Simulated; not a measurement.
Reactions of CH2F4Sn, SMILES `[F][SnH2][C](F)(F)F`.

Isolated molecules relaxed with PBE0-D4/def2-TZVP; ΔE leaves out vibrations. CBS: MP2 limit from def2 TZ/QZ plus the TZ coupled-cluster correction, frozen cores. This one scheme is used for every species. DFT in def2-TZVPP. def2 core potentials past Kr. For As, I, Sn outer-core shells are correlated without core-valence functions, which leaves a few kJ/mol of doubt a bond. Scalar relativity is left out up to krypton. One conformer a species, not always the lowest.

| reaction | CCSD/CBS(def2) (kJ/mol) | PBE-D4 (kJ/mol) | MP2/CBS(def2) (kJ/mol) | CCSD(T)/CBS(def2) (kJ/mol) |
| --- | --- | --- | --- | --- |
| `[F][SnH2][C](F)(F)F` + H₂O → `[OH][SnH2][F]` + trifluoromethane | -82 | -68 | -85 | -80 |
| `[F][SnH2][C](F)(F)F` + arsine → `[F][SnH2][AsH2]` + trifluoromethane | -117 | -106 | -123 | -115 |
| `[F][SnH2][C](F)(F)F` + `OBCl` → `FC(F)(F)OBCl` + `[F][SnH3]` | 1 | 13 | 9 | 4 |
| `[F][SnH2][C](F)(F)F` + `C#CC` → `CC#CC(F)(F)F` + `[F][SnH3]` | -11 | -13 | -12 | -10 |
| `[F][SnH2][C](F)(F)F` + HI → `[F][SnH2][I]` + trifluoromethane | -173 | -153 | -182 | -170 |

Largest T1 diagnostic: 0.014, for `[OH][SnH2][F]`.

Wall-clock times of runs on species here: PBE0-D4/def2-TZVP vibrational analysis (12 runs), 0.8 s to 2.9 min each. They ran on 2 to 4 threads of various AMD EPYC, Arm Neoverse and Intel Xeon processors (where recorded), plus one NVIDIA H100 GPU for one of the runs. Some shared hosts and GPUs; development build.
